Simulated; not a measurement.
Results of a calculation; reference values are marked as such.
All-electron atom: Nb in [Kr] 4d4 5s1 (the NIST ground configuration). Level of theory: Dirac Kohn-Sham, PBEsol, spin-unpolarised, spherical densities, point nucleus; open shells are shared between the two j in proportion to 2j + 1 (a radial shooting solver on a logarithmic mesh with Libxc functionals).

Spin-orbit splittings of the eigenvalues, e(l+1/2) - e(l-1/2), with zeta = 2 splitting/(2l+1) and mean radii in bohr:

| shell | occ. | splitting (eV) | zeta (eV) | <r> j=l-1/2 | <r> j=l+1/2 |
|---|---|---|---|---|---|
| 2p | 6 | 95.68 | 63.79 | 0.1346 | 0.1391 |
| 3p | 6 | 15.51 | 10.34 | 0.4388 | 0.4494 |
| 3d | 10 | 2.888 | 1.155 | 0.4311 | 0.4346 |
| 4p | 6 | 2.108 | 1.405 | 1.282 | 1.314 |
| 4d | 4 | 0.1550 | 0.06199 | 2.194 | 2.229 |

Run time: the run behind this took 0.18 s (wall time) on one thread (processor not recorded).
